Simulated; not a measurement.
The gradient vanishes at this geometry of Al(OH)3 (point group Cs).

```xyz
7

Al    -0.1782     0.0000    -0.0748
O      1.5295     0.0001    -0.0511
H      2.1151    -0.0001     0.7135
O     -1.0976     1.4373    -0.1419
H     -0.6357     2.2868    -0.1519
O     -1.0976    -1.4373    -0.1419
H     -0.6356    -2.2868    -0.1519
```
Charge 0, spin multiplicity 1.

**Question.** A frequency calculation with PBE/def2-TZVP, restricted follows. What does it show?

**Answer.** First-order saddle, 292i cm⁻¹. Vibrational wavenumbers (cm⁻¹): 292i, 228, 230, 270, 316, 371, 504, 642, 657, 709, 892, 910, 3803, 3803, 3853. The lowest imaginary mode moves mainly H3. Stepping along it and relaxing lowers the energy by 0.084 eV: the bonds are kept, in a shape that is trigonal planar (that point against this one: another conformation, H–O–Al–O torsions 0/180° against 1/92/177°), and the point group is then Cs (minimum). Another start of this set ends 0.064 eV lower than the final point (trigonal planar; that end against this one: another conformation or arrangement; C3h).
